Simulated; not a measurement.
## CH4F3NOW: where a starting geometry ends

The starting geometry of this gas-phase singlet was optimised with GFN2-xTB.

```yaml
atoms:
  - { symbol: C, position_ang: [0.3763, -0.1114, 0.6501] }
  - { symbol: F, position_ang: [0.3839, 2.4724, -0.9072] }
  - { symbol: F, position_ang: [-1.9711, 1.6188, -0.5096] }
  - { symbol: F, position_ang: [0.9704, 0.4865, -2.3743] }
  - { symbol: N, position_ang: [0.8880, -0.7765, 1.8680] }
  - { symbol: O, position_ang: [-1.3985, -0.4622, -1.9402] }
  - { symbol: W, position_ang: [-0.3112, 0.6729, -0.9127] }
  - { symbol: H, position_ang: [0.7058, -1.7894, 1.8497] }
  - { symbol: H, position_ang: [0.4351, -0.3775, 2.6996] }
  - { symbol: H, position_ang: [1.9018, -0.6287, 1.9481] }
  - { symbol: H, position_ang: [-1.9150, -1.1618, -2.3509] }
```

Problem. Where would you expect an optimisation with PBE0-D4/def2-SVP to take it?

Solution. It keeps its bonds.

The energy falls by 0.76 eV over 32 steps:

```csv
step,E − E(last) (eV)
1,0.764
4,0.101
8,0.003
11,0.002
15,0.001
18,0.001
22,0.001
25,0.000
29,0.000
32,0.000
```

Final geometry (Å):

```xyz
11

C     0.2205   -0.1980    0.4440
F     0.6214    2.4022   -0.8426
F    -1.7700    1.7195   -0.3193
F     1.0639    0.3314   -2.2493
N     0.7569   -0.7371    1.6506
O    -1.4857   -0.3896   -1.9300
W    -0.2840    0.7260   -0.9679
H     1.1155   -1.6967    1.5326
H     0.0597   -0.7700    2.4105
H     1.5450   -0.1687    1.9981
H    -1.7775   -1.2759   -1.7060
```

No frequencies were run, so the end isn't proven a minimum. Atoms past krypton carry core potentials, without spin–orbit terms. Run with an electronic-structure code, 2.8 min on 2 threads of Arm Neoverse V2, on a shared host.
